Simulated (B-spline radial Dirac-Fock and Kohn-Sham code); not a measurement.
# Ionisation of each subshell: Po⁶⁵⁺

System: the Po⁶⁵⁺ ion, [Ar] 3d1; nuclear rms radius 5.5628 fm (A = 209).

The run's input, task.json:

```json
{"items": [{
  "Z": 84,
  "q": 65,
  "cfg": [[1, 0, 2], [2, 0, 2], [2, 1, 6], [3, 0, 2], [3, 1, 6], [3, 2, 1]],
  "A": 209,
  "rrms": 5.5628,
  "do": ["binding"]
}]}
```

Launch: `python xray_run.py task.json out`

Method: Dirac-Fock (average of configuration) total-energy differences with a finite nucleus, the Breit interaction including its frequency dependence, and self-energy and vacuum-polarisation corrections. Computed with a radial atomic solver. Correlation and solid-state effects are left out. Energies are counted from the vacuum level.

All terms are in eV, carry their sign (relaxation lowers the binding energy) and add up to the binding energy; ⟨r⟩ is the mean radius of the orbital in the initial state.

| subshell | −ε (Koopmans) | relaxation | Breit | self-energy | vacuum polarisation | binding energy | ⟨r⟩ (bohr) |
| --- | --- | --- | --- | --- | --- | --- | --- |
| K (1s) | 98885.1 | -39.71 | -353.42 | -238.71 | 52.59 | 98305.8 | 0.016 |
| L1 (2s) | 22062.0 | -9.72 | -42.37 | -37.56 | 7.84 | 21980.2 | 0.064 |
| L2 (2p1/2) | 21412.0 | -12.90 | -67.42 | -2.02 | 0.65 | 21330.3 | 0.052 |
| L3 (2p3/2) | 18913.4 | -10.17 | -37.59 | -3.43 | -0.23 | 18862.0 | 0.061 |
| M1 (3s) | 8582.5 | -1.28 | -9.96 | -9.96 | 2.03 | 8563.3 | 0.159 |
| M2 (3p1/2) | 8314.6 | -1.63 | -16.22 | -0.90 | 0.20 | 8296.1 | 0.149 |
| M3 (3p3/2) | 7667.0 | -1.25 | -8.94 | -1.14 | -0.06 | 7655.6 | 0.163 |
| M4,5 (3d) | 7275.4 | -1.70 | -4.97 | 0.25 | -0.07 | 7268.9 | 0.143 |

For the deepest level, K (1s), the Breit terms make up -0.360 % of the binding energy, QED -0.189 % and orbital relaxation -0.040 %.

Spin-orbit splittings: 2p 2468.3 eV, 3p 640.5 eV.

Going to the tabulated ground configuration of the next ion removes an electron from M4,5 (3d), computed at 7268.9 eV. NIST lists 7350 ± 30 eV as the ionisation energy of this species (theoretical), +81.08 eV from the computed value. Where a p, d or f shell is open in either ion the computed value averages over both j values and all terms, while the table refers to the lowest levels; that difference holds spin-orbit splitting (largest in heavy or highly charged ions), term energies where several electrons share open shells, and correlation, and it can reach 10 % or more.
